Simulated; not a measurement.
Reactions of `B[SiH2]Br`.

Isolated molecules relaxed with PBE0-D4/def2-TZVP; ΔE leaves out vibrations. CCSD(T)/CBS adds triple-zeta CCSD(T) − MP2 to the extrapolated MP2 energy (def2 sets, frozen cores). This one scheme is used for every species. Functionals use def2-TZVPP. For Br, Ge, Se outer-core shells are correlated without core-valence functions, which leaves a few kJ/mol of doubt a bond. Scalar relativity is left out up to krypton. Each species was taken in one conformer, which may not be the lowest.

```tsv
reaction	CCSD(T)/CBS(def2) (kJ/mol)
`B[SiH2]Br` + `BO` → `BO[SiH2]Br` + BH₃	-106
`B[SiH2]Br` + GeH₄ → `B[SiH2][GeH3]` + HBr	67
`B[SiH2]Br` + `OCF` → `B[SiH2]C(O)F` + HBr	?
`B[SiH2]Br` + `N[SiH3]` → `[SiH3]N[SiH2]Br` + BH₃	-89
`B[SiH2]Br` + `C[CH]([GeH3])Br` → `B[CH]([GeH3])Br` + `C[SiH2]Br`	?
`B[SiH2]Br` + `CC(O)[SeH]` → `B[Se]C(C)O` + `[SiH3]Br`	-134
`B[SiH2]Br` + `BO` → `BO[SiH2]B` + HBr	15
`B[SiH2]Br` + `BCS` → `B[SiH2]CS` + `BBr`	?
`B[SiH2]Br` + H₂O → `B[SiH2]O` + HBr	17
`B[SiH2]Br` + `[SH][GeH3]` → `B[S][GeH3]` + `[SiH3]Br`	-118
```

(1) Fill in the missing values. (An estimate is asked.)

Largest T1 diagnostic: 0.014, for `BO`.

Results:

(1) Computed: `B[SiH2]Br` + `OCF` → `B[SiH2]C(O)F` + HBr: +122.2 kJ/mol; `B[SiH2]Br` + `C[CH]([GeH3])Br` → `B[CH]([GeH3])Br` + `C[SiH2]Br`: -87.8 kJ/mol; `B[SiH2]Br` + `BCS` → `B[SiH2]CS` + `BBr`: +12.2 kJ/mol.

Wall times of runs on species here (2 to 12 atoms): PBE0-D4/def2-TZVPP single point (25 runs), 0.2 to 6 s each; PBE0-D4/def2-TZVP vibrational analysis (22 runs), 0.8 s to 3.8 min each. They ran on 2 to 4 threads of various AMD EPYC, Arm Neoverse and Intel Xeon processors (where recorded). Some hosts were shared, so the times are rough. The program was a development build.
